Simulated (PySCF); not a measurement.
**One molecule, a ladder of functionals, a line**

Molecule: SMILES C=[CH][GeH2][SiH3], C₂H₈GeSi.

Geometry (Å), atoms numbered from 1 in this order:
```xyz
12

C    -1.8365   -0.8241    0.3286
C    -1.5016    0.4618    0.1955
Ge    0.2974    1.0828   -0.2053
Si    1.7997   -0.7597   -0.3816
H    -1.1046   -1.6335    0.2226
H    -2.8635   -1.1353    0.5518
H    -2.2827    1.2238    0.3141
H     0.2802    1.8860   -1.5246
H     0.7660    2.0517    0.9024
H     3.1999   -0.2660   -0.5545
H     1.4423   -1.6137   -1.5563
H     1.7371   -1.6021    0.8528
```

GIAO shieldings (ppm, equivalent atoms averaged) in PySCF 2.14 on the PBE0-D3(BJ)/def2-SVP geometry, basis pcSseg-2, gas phase, non-relativistic:

```tsv
functional	exact exchange (%)	σ(C1)	σ(Ge3)
BLYP	0	33.0	1484.6
BP86	0	35.7	1506.4
PBE	0	35.4	1517.9
B3LYP	20	34.8	1530.0
PBE0	25	37.8	1572.1
mPW1PW91	25	37.2	1563.8
HF	100	46.7	1696.0
```

(1) Fit each shielding as a line in the percentage of exact exchange.

(2) What does the line predict for BHandHLYP (50 %), and what does the run give?

## Answers

(1) σ(C1) = 34.3 + 0.12 x (rms 1.1 ppm); σ(Ge3) = 1505.9 + 1.94 x (rms 13.3 ppm). The functionals also differ in their semilocal parts, which the line can't hold; Hartree–Fock has no correlation at all.

(2) σ(C1): 40.3 predicted, 38.3 computed; σ(Ge3): 1602.9 predicted, 1594.6 computed ppm.

Time and hardware: 8 timed runs behind this (inputs of 12 atoms) took 23 to 77 s of wall time each (median 44 s), on one thread of Arm Neoverse N1 or Arm Neoverse V2. Among them: HF/pcSseg-2 NMR shielding, 23 s; BLYP/pcSseg-2 NMR shielding, 44 s; BHandHLYP/pcSseg-2 NMR shielding, 76 s; mPW1PW91/pcSseg-2 NMR shielding, 77 s. Each time covers all that its run computed. The hosts were shared with other jobs.
